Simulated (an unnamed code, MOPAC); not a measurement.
nanodot Si35H35(allyl), monohydride site nearest the centre, neutral singlet in the gas phase. 

Cartesian coordinates (Å):
```xyz
78

Si     0.4273     0.2938    -0.1496
Si    -0.9427    -1.0717     1.1932
Si    -0.9164     1.6562    -1.5107
Si     1.8068    -1.0371    -1.5089
Si     1.7889     1.6503     1.2029
Si    -2.2645    -2.4552    -0.1852
Si    -2.2624     0.2783    -2.8678
Si    -2.2809     0.3221     2.5487
Si    -2.2633     3.0232    -0.1455
Si     0.4832    -2.3835    -2.9110
Si     0.4297    -2.4193     2.5496
Si     0.4542     3.0182    -2.8569
Si     0.4453     3.0285     2.5554
Si     3.1550    -2.4035    -0.1458
Si     3.1713     0.3293    -2.8553
Si     3.1387     0.2876     2.5678
Si     3.1536     3.0138    -0.1469
Si    -3.6413    -1.0736    -1.5075
Si    -3.6553     1.6644     1.1867
Si    -0.8724    -3.7571    -1.5738
Si    -0.8876    -1.0303    -4.2654
Si    -0.9173     1.6763     3.9140
Si    -0.9053     4.4019     1.1995
Si     1.7884    -3.7838     1.1896
Si     1.7722    -1.0637     3.9329
Si     1.8189     1.6804    -4.2341
Si     1.8047     4.3928    -1.5008
Si     4.5254    -1.0542     1.2155
Si     4.5451     1.6714    -1.4918
Si    -5.0048     0.4175    -0.2895
Si     0.4535    -5.1399    -0.2001
Si     0.4614     0.3450    -5.6215
Si     0.4102     0.2988     5.2903
Si     0.4515     5.7720    -0.1534
Si     5.9009     0.3071    -0.1299
H     -3.1361     1.1692    -3.7224
H     -3.1314    -0.5198     3.4696
H     -3.1216     3.8858    -1.0433
H      1.3984    -3.2224    -3.7741
H     -0.4589    -3.2929     3.4090
H     -0.4402     3.8814    -3.7183
H      1.3507     3.8835     3.4129
H      4.0181    -3.2654    -1.0397
H      4.0302    -0.5732    -3.7123
H      3.9919     1.1821     3.4388
H      4.0016     3.8716     0.7652
H     -4.4969    -1.9443    -2.4028
H     -4.5112     2.5497     2.0648
H     -1.7562    -4.6142    -2.4546
H     -1.7591    -1.9188    -5.1246
H     -1.8062     2.5548     4.7661
H     -1.7911     5.2502     2.0844
H      2.6653    -4.6426     2.0733
H      2.6491    -1.9482     4.7909
H      2.7044     2.5760    -5.0712
H      2.6941     5.2348    -2.3879
H      5.3737    -1.9412     2.0989
H      5.4043     2.5588    -2.3642
H     -5.6062     1.3915    -1.2771
H     -6.1354    -0.2705     0.4271
H      1.3309    -6.0333    -1.0426
H     -0.4319    -6.0236     0.6474
H      1.3206    -0.5112    -6.5199
H     -0.4012     1.2272    -6.4909
H      1.2739     1.1449     6.1940
H     -0.4755    -0.5646     6.1561
H      1.3159     6.6564     0.7122
H     -0.4093     6.6549    -1.0238
H      6.7810     1.1680     0.7435
H      6.7897    -0.5571    -0.9912
C     -3.3093    -3.6941     0.8661
C     -4.0934    -3.0025     1.9330
C     -5.4015    -2.6863     1.8663
H     -2.5908    -4.4271     1.2933
H     -3.9627    -4.2378     0.1501
H     -3.5194    -2.6995     2.8277
H     -6.0174    -2.9645     0.9939
H     -5.9029    -2.1408     2.6804
```
Charge 0, multiplicity 1.

All levels are single points at this geometry (PBE-D3(BJ)/def2-SVP); Pople sets use spherical d functions. Orbital energies aren't observables, and empty levels follow the basis.

PBE-D3(BJ)/def2-SVP in the unnamed code gives HOMO (eV) = -5.91.

Question: Estimate the HOMO (eV) from each of these levels: PBE0-D3(BJ)/def2-SVP in the unnamed code; AM1 in MOPAC; PM3 in MOPAC; PM6 in MOPAC; PM7 in MOPAC.

Answer: 
```json
[
 {"level": "PBE0-D3(BJ)/def2-SVP in the unnamed code", "HOMO (eV)": "-6.90"},
 {"level": "AM1 in MOPAC", "HOMO (eV)": "-9.45"},
 {"level": "PM3 in MOPAC", "HOMO (eV)": "-8.26"},
 {"level": "PM6 in MOPAC", "HOMO (eV)": "-8.38"},
 {"level": "PM7 in MOPAC", "HOMO (eV)": "-9.24"}
]
```
